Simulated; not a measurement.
All-electron atom: Lr39+ in [Kr] 4d10 4f14 5s2 5p2 (the NIST ground configuration).

Calculated with a radial shooting solver on a logarithmic mesh with Libxc functionals: Dirac Kohn-Sham, exchange-only PBE, spin-unpolarised, spherical densities, finite nucleus; open shells fill j = l - 1/2 first; Fermi nuclear charge, rms radius 5.95 fm (estimated from 0.836 A^(1/3) + 0.57 fm).

Energy parts (eV):
| part | energy |
|---|---|
| total | -1005796.14 |
| kinetic | 1330186.94 |
| electron-nucleus | -2597092.97 |
| Hartree | 275655.80 |
| exchange | -14545.91 |

Orbitals (lengths in bohr, moments of r in powers of bohr; r(max) is where P^2 peaks; r(90%) holds 90 % of the orbital's charge):
| orbital | occ. | eigenvalue (eV) | r(max) | r(90%) | small-component weight |
|---|---|---|---|---|---|
| 1s1/2 | 2 | -154618.4 | 0.006496 | 0.0215 | 1.67e-01 |
| 2s1/2 | 2 | -31293.79 | 0.04045 | 0.0752 | 4.03e-02 |
| 2p1/2 | 2 | -30400.13 | 0.02771 | 0.0643 | 4.06e-02 |
| 2p3/2 | 4 | -23565.58 | 0.03819 | 0.0800 | 3.25e-02 |
| 3s1/2 | 2 | -9142.742 | 0.1150 | 0.183 | 1.41e-02 |
| 3p1/2 | 2 | -8721.539 | 0.1055 | 0.175 | 1.41e-02 |
| 3p3/2 | 4 | -7094.432 | 0.1259 | 0.204 | 1.17e-02 |
| 3d3/2 | 4 | -6435.351 | 0.09586 | 0.181 | 1.16e-02 |
| 3d5/2 | 6 | -6129.530 | 0.1011 | 0.188 | 1.10e-02 |
| 4s1/2 | 2 | -3391.185 | 0.2536 | 0.377 | 5.44e-03 |
| 4p1/2 | 2 | -3191.912 | 0.2482 | 0.376 | 5.35e-03 |
| 4p3/2 | 4 | -2732.997 | 0.2857 | 0.427 | 4.45e-03 |
| 4d3/2 | 4 | -2420.143 | 0.2714 | 0.425 | 4.24e-03 |
| 4d5/2 | 6 | -2338.666 | 0.2814 | 0.439 | 4.04e-03 |
| 4f5/2 | 6 | -1929.520 | 0.2316 | 0.421 | 3.72e-03 |
| 4f7/2 | 8 | -1905.766 | 0.2358 | 0.427 | 3.64e-03 |
| 5s1/2 | 2 | -1663.224 | 0.4946 | 0.693 | 2.30e-03 |
| 5p1/2 | 2 | -1573.321 | 0.4991 | 0.705 | 2.23e-03 |
| 5p3/2 | 0 | -1417.937 | 0.5585 | 0.778 | 1.95e-03 |

The highest occupied level is 5p1/2 at -1573.3 eV. The electron density at the nucleus is 1.575e+07 e/bohr^3. Summed over all electrons, <r^2> = 4.426 bohr^2, which gives a Langevin (diamagnetic) susceptibility term of -3.51 x 10^-6 cm^3/mol.

Run time: the run behind this took 0.11 s of wall time on one thread (processor not recorded).
